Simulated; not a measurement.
Species: the dubnium ion Db7+. Configuration: [Xe] 4f14 5d9 5f13 6s2 6p6 (not the ground configuration). Method: scalar-relativistic Kohn-Sham, PBE, spin-polarised, spherical densities, finite nucleus; open shells are filled with parallel spins first (spin-orbit coupling, left out, can overturn this in heavy ions); Fermi nuclear charge, rms radius 5.96 fm (estimated from 0.836 A^(1/3) + 0.57 fm); computed with a radial shooting solver on a logarithmic mesh with Libxc functionals.

X-ray form factor f0, the Fourier transform of the density (f0(0) = 98):

sin(theta)/lambda (1/angstrom)  f0 (electrons)
0.05                                    97.355
0.1                                     95.483
0.15                                    92.565
0.2                                     88.860
0.25                                    84.659
0.3                                     80.239
0.4                                     71.596
0.5                                     64.007
0.6                                     57.716
0.8                                     48.238
1                                       41.399
1.25                                    34.999
1.5                                     29.968
2                                       22.135

The calculation behind this needed 0.29 s of wall time on one thread (processor not recorded).
